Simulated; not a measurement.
CHFGeN (`N#[C][GeH][F]`) radical. The species carries charge 0 and has multiplicity 2.

Cartesian coordinates in Å:
```
N -1.205 -0.756 1.817
C -0.530 -0.372 0.964
Ge 0.751 0.283 -0.313
F 0.661 -0.827 -1.639
H 0.322 1.673 -0.830
```

Problem. List the harmonic frequencies (cm⁻¹, unscaled) at PBE0-D4/def2-TZVP. (Best estimate.)

Solution. The calculation gave: 132, 238, 330, 482, 625, 666, 714, 2095, 2305.

Problem. Is this a minimum?

Solution. Yes, all 9 modes are real.

Problem. Give the ideal-gas thermochemistry at 298.15 K and 1 bar (rigid rotor, harmonic oscillator; point group C1, symmetry number 1).

Solution. Zero-point energy 45.4 kJ/mol; H(298) − E = 61.0 kJ/mol; entropy 313.6 J/(mol·K), of which translation 168.4, rotation 107.0, vibration 32.4, electronic 5.8; G(298) − E = -32.5 kJ/mol.

Problem. And at 400, 500, 600, 800 and 1000 K?

Solution. 
```csv
T (K),H − E (kJ/mol),S (J/mol/K),G − E (kJ/mol)
400,68.8,335.9,-65.6
500,76.9,354.1,-100.1
600,85.5,369.8,-136.3
800,103.6,395.7,-213.0
1000,122.6,416.9,-294.3
```

Problem. Rotational constants (cm⁻¹)?

Solution. 0.4307, 0.1032, 0.0846.

Wall-clock times of runs on this molecule (5 atoms): PBE0-D4/def2-TZVP relaxation, 53 s; PBE0-D4/def2-TZVP vibrational analysis, 1.8 min. They ran on 2 threads (processor not recorded). The program was a development build.
